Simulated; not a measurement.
Results of a calculation; reference values are marked as such.
The nuclear charge of neutral flerovium is varied continuously with 114 electrons held in [Rn] 5f14 6d10 7s2 7p2 (a fixed model configuration). Code: a radial shooting solver on a logarithmic mesh with Libxc functionals. Model: Dirac Kohn-Sham, LDA (Slater exchange, Perdew-Wang correlation), spin-unpolarised, spherical densities, point nucleus; open shells fill j = l - 1/2 first. By the Hellmann-Feynman theorem dE/dZ = E(electron-nucleus)/Z, the electronic potential at the nucleus.

Z      E (hartree)  E(electron-nucleus)/Z (hartree)   HOMO  e(HOMO) (eV)  <r> HOMO (bohr)
113.8  -49687.7566                         -1240.24  7p1/2        -3.576            2.909
114    -49936.3790                         -1245.99  7p1/2        -5.171            2.803
114.2  -50186.1568                         -1251.79  7p1/2        -6.855            2.713
114.4  -50437.1002                         -1257.64  7p1/2        -8.617            2.635
114.6  -50689.2195                         -1263.55  7p1/2       -10.453            2.566
114.8  -50942.5250                         -1269.51  7p1/2       -12.356            2.505
115    -51197.0278                         -1275.52  7p1/2       -14.325            2.448

The central difference of E at Z = 114 is -1246.000 hartree, to compare with the third column; the second derivative is -28.9 hartree.

Time and hardware: 7 timed runs behind this took 0.22 to 0.23 s of wall time each (median 0.23 s), on one thread (processor not recorded).
